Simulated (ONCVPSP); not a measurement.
# Pseudopotential generation for indium (In): ONCV, PBE, scalar-relativistic.

indium (In), optimised norm-conserving Vanderbilt (ONCV), made with ONCVPSP 4.0.1 (PBE, scalar-relativistic). Core [Kr] 4d10, reference 5s1 5p2. Waves: 5s: rc 1.90 bohr, ncon 4, nbas 7, qcut 2.7 1/bohr, 1 projector; 5p: rc 1.90 bohr, ncon 3, nbas 6, qcut 4.8 1/bohr, local; d scattering state at 0.04 Ha: rc 2.25 bohr, ncon 4, nbas 7, qcut 3.7 1/bohr, 3 projectors, debl 3.9 Ha. Local part: the p channel. Core correction: polynomial model core, fcfact 0.2.

Q: Does the generator finish with these settings?

A: No. ONCVPSP 4.0.1 stopped with "optimize: ERROR ps0norm > uunorm, code will stop": the continuity conditions at rc already need more norm inside rc than the all-electron wave has, so norm conservation cannot be met. It happened in the d channel.

Time and hardware: the ONCVPSP run behind this lasted 1.3 s of wall time on one thread (processor not recorded). Launch command: `oncvpsp.x < In.dat > In.out`.
